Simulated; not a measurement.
Ideal-gas functions of CH$_{5}$NSSi (`N[SiH2]C=S`) at 500 K and 1 bar, from a frequency run at PBE0-D4/def2-TZVP.

Molar mass 91.21 g/mol, point group C1 (symmetry number 1), electronic degeneracy 1, moments of inertia 53.667, 188.914, 236.605 u Å². Harmonic wavenumbers (cm⁻¹, unscaled): 89, 157, 168, 287, 334, 479, 627, 708, 762, 806, 889, 928, 984, 1103, 1258, 1555, 2174, 2201, 3073, 3586, 3714.

Use S(trans) = R[1.5 ln M + 2.5 ln T − 1.1517]; rotational temperatures θ = 24.2544 K / I; S(rot) = R[ln(√π/σ · √(T³/θAθBθC)) + 1.5]; for each mode x = 1.438777 ν̃/T, S = R[x/(eˣ − 1) − ln(1 − e⁻ˣ)] and H = RT x/(eˣ − 1); 1 cm⁻¹ = 0.0119627 kJ/mol; R = 8.31446 J/(mol·K).

Q: By hand: the entropy, in J/(mol·K).

A: Translation 175.9. Rotation: θ = 0.4519, 0.1284, 0.1025 K, giving 116.0. Vibration, mode by mode: 19.66, 14.99, 14.44, 10.14, 8.96, 6.27, 4.45, 3.70, 3.27, 2.96, 2.46, 2.25, 1.98, 1.51, 1.05, 0.52, 0.12, 0.11, 0.01, 0.00, 0.00, in all 98.9. Electronic 0.0. Sum 390.8 J/(mol·K).

Q: By hand: H − E and G − E in kJ/mol, counted from the electronic energy.

A: Zero-point energy ½ × 25882 × 0.0119627 = 154.8; thermal vibration 26.0; translation, rotation and pV give 4 RT = 16.6. H − E = 197.4 kJ/mol, and G − E = 197.4 − 500 × 390.8/1000 = 2.0 kJ/mol.

Vibration gives 25 % of the entropy, 19.7 J/(mol·K) of it from the mode under 150 cm⁻¹: soft modes count most, and the harmonic formula is weakest for them. The sum counts one conformer and one mirror image; others add a mixing term.

Wall-clock times of runs on this molecule (9 atoms): PBE0-D4/def2-TZVP relaxation, 40 s; PBE0-D4/def2-TZVP vibrational analysis, 2.4 min. They ran on 2 threads of Arm Neoverse V1. The hosts were shared, so the times are rough. The program was a development build.
